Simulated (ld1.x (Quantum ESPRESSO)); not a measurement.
# holmium (Ho): PAW pseudisation with PBE, scalar-relativistic reference atom.

Ho (Z = 67), PAW, made with ld1.x (Quantum ESPRESSO) 7.5 (PBE, scalar-relativistic). Core [Kr] 4d10, reference 4f11 5s2 5p6 5d0 6s2 6p0. Waves: 5s (bound): rcut 2.08, rcutus 2.24 bohr; 6s (bound): rcut 2.08, rcutus 2.24 bohr; 5p (bound): rcut 2.46, rcutus 2.68 bohr; 6p (bound, empty): rcut 2.46, rcutus 2.68 bohr; 5d (bound, empty): rcut 2.74, rcutus 2.90 bohr; 5d channel at 1.05 Ry: rcut 2.74, rcutus 2.90 bohr; 4f (bound): rcut 1.26, rcutus 1.64 bohr; 4f channel at 4.65 Ry: rcut 1.26, rcutus 1.64 bohr. Local part: all-electron potential smoothed inside 1.52 bohr (lloc = -1). Core correction: Bessel-smoothed model core inside 1.55 bohr. Augmentation charge: BESSEL, radius 0.98 bohr.

All-electron outer shells of the reference configuration (PBE, scalar-relativistic, ld1.x):

```csv
shell,level (eV),outermost node (bohr),outermost maximum (bohr)
4p,-302.99,0.27,0.51
4d,-159.15,0.25,0.53
5s,-50.38,0.61,1.14
5p,-25.87,0.66,1.29
6s,-3.79,1.55,3.43
4f,-3.14,–,0.53
6p,-1.15,1.90,4.75
5d,-1.04,0.75,2.11
```

Problem. Is the overlap operator S = 1 + Σ q|β⟩⟨β| positive definite (Bessel basis up to 400 Ry)?

Solution. No: its lowest eigenvalue is -0.486, in the p channel, so the generalised eigenproblem breaks down once the basis is large enough.

Its largest configuration-test error is +13 meV (4f11 5s2 5p6 5d0 6s0 6p0). Test run stopped at test 3 of 7 (negative rho).

The ghost test of this file was not conclusive. Its overlap operator is not positive definite in a basis up to 400 Ry (lowest eigenvalue p -0.49), so the file is unfit for use: the generalised eigenproblem breaks down once the basis is large enough, and its test numbers describe a broken file.

Time and hardware: the run behind this took 3.1 s (wall time) on one thread (processor not recorded).
